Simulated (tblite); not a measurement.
Compound: C7H15PS.
SMILES with atom numbers: `[CH3:1]/[CH:2]=[CH:3]\[P@:4]([CH3:5])(=[S:6])[CH2:7][CH2:8][CH3:9]` (hydrogens: H10, H11, H12 on C1; H13 on C2; H14 on C3; H15, H16, H17 on C5; H18, H19 on C7; H20, H21 on C8; H22, H23, H24 on C9)

Computed geometry: GFN2-xTB, gas phase.

**Question.** List the bond lengths, angles and torsions at this level.

**Answer.** 
```json
{"bond": "C1–C2", "length (Å)": "1.485"}
{"bond": "C2=C3", "length (Å)": "1.328"}
{"bond": "C3–P4", "length (Å)": "1.819"}
{"bond": "P4–C5", "length (Å)": "1.837"}
{"bond": "P4=S6", "length (Å)": "1.945"}
{"bond": "P4–C7", "length (Å)": "1.853"}
{"bond": "C7–C8", "length (Å)": "1.524"}
{"bond": "C8–C9", "length (Å)": "1.523"}
{"bond": "C1–H10, C1–H11, C1–H12", "length (Å)": "1.089"}
{"bond": "C2–H13", "length (Å)": "1.085"}
{"bond": "C3–H14", "length (Å)": "1.083"}
{"bond": "C5–H15, C5–H16, C5–H17", "length (Å)": "1.089"}
{"bond": "C7–H18", "length (Å)": "1.094"}
{"bond": "C7–H19", "length (Å)": "1.093"}
{"bond": "C8–H20", "length (Å)": "1.093"}
{"bond": "C8–H21", "length (Å)": "1.093"}
{"bond": "C9–H22, C9–H23, C9–H24", "length (Å)": "1.088"}
```

Bonds in one row agree within 0.01 Å and their mean is given. A selection of angles:
```json
{"angle": "C2–C1–H10", "degrees": "110.2"}
{"angle": "C2–C1–H11", "degrees": "110.7"}
{"angle": "H10–C1–H11", "degrees": "109.5"}
{"angle": "H10–C1–H12", "degrees": "107.5"}
{"angle": "C1–C2–C3", "degrees": "125.4"}
{"angle": "C1–C2–H13", "degrees": "115.6"}
{"angle": "C3–C2–H13", "degrees": "119.0"}
{"angle": "C2–C3–P4", "degrees": "125.4"}
{"angle": "C2–C3–H14", "degrees": "120.4"}
{"angle": "P4–C3–H14", "degrees": "114.0"}
{"angle": "C3–P4–C5", "degrees": "101.2"}
{"angle": "C3–P4–S6", "degrees": "117.3"}
{"angle": "C3–P4–C7", "degrees": "104.9"}
{"angle": "C5–P4–S6", "degrees": "112.4"}
{"angle": "C5–P4–C7", "degrees": "104.5"}
{"angle": "S6–P4–C7", "degrees": "114.9"}
{"angle": "P4–C5–H15", "degrees": "111.8"}
{"angle": "P4–C5–H16", "degrees": "107.6"}
{"angle": "P4–C5–H17", "degrees": "108.6"}
{"angle": "H15–C5–H16", "degrees": "110.1"}
{"angle": "H16–C5–H17", "degrees": "108.3"}
{"angle": "P4–C7–C8", "degrees": "110.8"}
{"angle": "P4–C7–H18", "degrees": "106.9"}
{"angle": "P4–C7–H19", "degrees": "109.0"}
{"angle": "C8–C7–H18", "degrees": "110.1"}
{"angle": "C8–C7–H19", "degrees": "111.7"}
{"angle": "H18–C7–H19", "degrees": "108.2"}
{"angle": "C7–C8–C9", "degrees": "111.7"}
{"angle": "C7–C8–H20", "degrees": "109.7"}
{"angle": "C7–C8–H21", "degrees": "108.5"}
{"angle": "C9–C8–H20", "degrees": "109.4"}
{"angle": "C9–C8–H21", "degrees": "109.7"}
{"angle": "H20–C8–H21", "degrees": "107.7"}
{"angle": "C8–C9–H22", "degrees": "110.6"}
{"angle": "C8–C9–H23", "degrees": "110.3"}
{"angle": "H22–C9–H23", "degrees": "108.4"}
```

Dihedral angles: C1–C2–C3–P4 3° (synperiplanar); C2–C3–P4–C5 176° (antiperiplanar); C3–P4–C7–C8 -177° (antiperiplanar); P4–C7–C8–C9 -172° (antiperiplanar).

The C–P distances run from 1.819 Å (C3–P4, drawn single) to 1.853 Å (P4–C7, drawn single), a spread of 0.034 Å. Of the pairs four or more bonds apart, P4···H11 is among the closest relative to their van der Waals radii: 2.72 Å, 91 % of the sum of Bondi's values. The C–C distances run from 1.328 Å (C2=C3, drawn double) to 1.524 Å (C7–C8, drawn single), a spread of 0.196 Å. P4 (phosphorus bonded to 3 C and S) is distorted tetrahedral (angles from 101.2° to 117.3°).

Point group: C1 (no symmetry element, even within 0.4 Å). Its GFN2-xTB frequencies are all real (lowest 48 cm⁻¹). The numbers are those of one conformer.

Wall-clock times with 24 atoms in the input: GFN2-xTB geometry optimisation, 1.1 s; GFN2-xTB harmonic vibrations run, 1.6 s. They ran on one thread of AMD EPYC 7B13. The times give a sense of scale, and aren't a controlled comparison. The hosts were shared, so the times are rough.
